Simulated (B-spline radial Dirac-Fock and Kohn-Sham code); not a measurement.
Compton profile of Ra¹⁹⁺

System: Ra¹⁹⁺, configuration 1s2 2s2 2p6 3s2 3p6 3d10 4s2 4p6 4d10 4f14 5s2 5p6 5d1.

Model: the impulse approximation on Dirac-Fock densities. Program: a radial B-spline solver. pz is in atomic units of momentum; subshell profiles are per electron, for a selection of subshells; open shells are spread over both j values by their weights.

```csv
pz,J total,J 1s1/2,J 3s1/2,J 3d3/2,J 5d5/2
0,4.494,0.00796,0.0623,0.0258,0.138
0.29,4.479,0.00796,0.0622,0.0258,0.138
0.41,4.464,0.00796,0.0621,0.0258,0.138
0.59,4.430,0.00796,0.0619,0.0258,0.138
0.84,4.363,0.00796,0.0614,0.0258,0.138
1.2,4.221,0.00795,0.0606,0.0258,0.137
1.7,3.946,0.00795,0.0589,0.0258,0.131
2.4,3.483,0.00794,0.0558,0.0258,0.109
3.4,2.907,0.00793,0.0500,0.0258,0.0586
4.9,2.370,0.00790,0.0397,0.0257,0.0132
7,1.710,0.00784,0.0253,0.0253,0.00771
10,1.006,0.00772,0.0113,0.0235,0.00362
14,0.5683,0.00750,0.00520,0.0186,0.000680
20,0.2837,0.00706,0.00466,0.0102,0.000504
29,0.1224,0.00623,0.00222,0.00303,0.000210
41,0.05044,0.00501,0.000369,0.000557,3.82e-05
58,0.01937,0.00343,0.000150,6.43e-05,3.88e-06
83,0.007009,0.00184,0.000115,5.00e-06,< 1e-6
```

J(0) = 4.494. The 5p3/2 subshell gives the largest part, 15 %.

Mean momentum ⟨p⟩ by subshell (a.u.): 1s1/2 102, 2s1/2 36.5, 2p1/2 47.5, 2p3/2 39.2, 3s1/2 18.2, 3p1/2 21.7, 3p3/2 19.2, 3d3/2 23.1, 3d5/2 22.3, 4s1/2 9.68, 4p1/2 10.9, 4p3/2 9.88, 4d3/2 11.1, 4d5/2 10.7, 4f5/2 11.7, 4f7/2 11.5, 5s1/2 5.04, 5p1/2 5.47, 5p3/2 5.07, 5d3/2 5.37, 5d5/2 5.26.

Values without a named source are computed, but for edge energies of neutral atoms, which are taken from tables.
